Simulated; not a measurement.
# Which is lower?

Two relaxed structures of C2H5BSi, closed shell (PBE0-D4/def2-TZVP; forces vanish, vibrations not checked).

A:

```
9
angstrom
Si -0.3401 1.4745 -0.6888
B 0.0911 -0.2773 0.1373
C 0.5524 -1.6754 0.0844
C 0.1501 -1.2114 1.2751
H 0.5100 1.7603 -1.8765
H -0.1851 2.6001 0.2724
H -1.7607 1.4502 -1.1388
H 0.9410 -2.5793 -0.3637
H 0.0413 -1.5417 2.2987
```

B:

```xyz
9
angstrom
Si 0.3175 0.0309 0.0931
B -0.2665 1.6748 -0.7426
C 0.5572 -1.7368 0.1038
C 0.1585 -1.2669 1.3067
H 0.2682 1.8357 -1.8029
H -0.3485 2.5626 0.0580
H -1.3299 1.0365 -0.8458
H 0.7914 -2.7229 -0.2801
H -0.0519 -1.7291 2.2641
```

Computed with an electronic-structure code (basis: def2-TZVPP); correlated methods freeze the cores. B3LYP uses VWN-RPA correlation.

(1) Which structure is lower at CCSD(T), and by how much? (To be estimated.)

T1 diagnostic: at most 0.014.

Results:

(1) The calculation gives: A, by 91.1 kJ/mol (electronic energy, against the other). By their contacts, A is C₂H₅BSi ([SiH3][B]1[CH][CH]1) and B is C₂H₅BSi ([BH3][Si]1[CH][CH]1).

All methods give the same order:

```
   method  E(B) − E(A) (kJ/mol)
   PBE-D4                  65.7
r2SCAN-D4                  79.9
  PBE0-D4                  81.5
 B3LYP-D4                  88.5
  wB97M-V                  84.2
       HF                 146.2
      MP2                  89.7
     CCSD                 100.2
  CCSD(T)                  91.1
```

Labels in which every atom is bracketed show which atoms are joined, not bond orders.

For scale, one of the runs: CCSD(T)/def2-TZVPP, 205 basis functions, launched by `dft run in.yaml --threads 2 --pin off --events-out ev --progress --plain --max-ram 4352MiB`. Hardware: 2 CPU threads of an Intel Xeon Platinum 8259CL, shared host. Wall time 54 s; peak host memory 2.6 GiB.
